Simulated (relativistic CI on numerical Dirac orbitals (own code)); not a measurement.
# Sensitivity of the levels of Cf XXXVII to α and to the nuclear radius

These numbers are calculated, not measured: Dirac-Coulomb-Breit CI, KLI orbitals optimised for each configuration, derivatives by finite differences, unscaled Slater integrals, QED left out (own radial code, finite nucleus).

CI space (outside the closed core [Kr] 4d10): 4f¹⁴5s², 4f¹⁴5s5p, 4f¹⁴5p², 4f¹⁴5s5d, 4f¹⁴5s5f, 4f¹⁴5d², 4f¹²5s²5p², 4f¹⁴5p5d. Levels of other configurations are missing.

With x = (α/α₀)² − 1 an excitation energy changes as ω = ω₀ + qx; K = 2q/ω₀ is the relative enhancement. Terms are leading LS components, so labels can repeat. The field-shift factor is F = δν/δ⟨r²⟩ for the transition from the lowest level.

Lowest level 4f¹⁴5s² ¹S0.

| Level | ω₀ (cm⁻¹) | q (cm⁻¹) | K | F (GHz/fm²) |
| --- | --- | --- | --- | --- |
| 4f¹⁴5s5p ³P°0 | 588412 | 161400 | 0.548 | -6050 |
| 4f¹⁴5s5p ³P°1 | 635767 | 177500 | 0.558 | -6080 |
| 4f¹⁴5p² ³P0 | 1334913 | 354400 | 0.531 | -12200 |
| 4f¹⁴5s5p ³P°2 | 1491418 | 1.501e+06 | 2.01 | -7060 |
| 4f¹⁴5s5p ¹P°1 | 1588207 | 1.484e+06 | 1.87 | -6990 |
| 4f¹⁴5p² ³P1 | 2192868 | 1.672e+06 | 1.52 | -13200 |
| 4f¹⁴5p² ¹D2 | 2202605 | 1.669e+06 | 1.52 | -13000 |
| 4f¹⁴5s5d ³D1 | 2542073 | 1.553e+06 | 1.22 | -7000 |
| 4f¹⁴5s5d ³D2 | 2565314 | 1.563e+06 | 1.22 | -7080 |
| 4f¹⁴5s5d ³D3 | 2706715 | 1.729e+06 | 1.28 | -6990 |
| 4f¹⁴5s5d ¹D2 | 2751169 | 1.748e+06 | 1.27 | -7260 |
| 4f¹⁴5p² ³P2 | 3113612 | 2.953e+06 | 1.9 | -13900 |
| 4f¹⁴5p² ¹S0 | 3157192 | 2.99e+06 | 1.89 | -14100 |
| 4f¹⁴5p5d ³F°2 | 3165177 | 1.734e+06 | 1.1 | -13100 |
| 4f¹⁴5p5d ³D°1 | 3263362 | 1.724e+06 | 1.06 | -13100 |
| 4f¹⁴5p5d ³P°2 | 3382769 | 1.904e+06 | 1.13 | -13100 |
| 4f¹⁴5p5d ³F°3 | 3383909 | 1.908e+06 | 1.13 | -13100 |
| 4f¹⁴5s5f ³F°3 | 3938190 | 1.867e+06 | 0.948 | -7660 |
| 4f¹⁴5s5f ³F°2 | 3949063 | 1.748e+06 | 0.885 | -7030 |
| 4f¹⁴5s5f ³F°4 | 3983962 | 1.814e+06 | 0.911 | -7120 |
| 4f¹⁴5s5f ¹F°3 | 4001845 | 1.856e+06 | 0.927 | -7410 |
| 4f¹⁴5p5d ³D°2 | 4104769 | 3.036e+06 | 1.48 | -14000 |
| 4f¹⁴5p5d ³P°0 | 4120623 | 3.052e+06 | 1.48 | -14100 |

At this charge energies of transitions that change n are usually good to better than 1 %, and those within a shell (Δn = 0) to a few per cent.
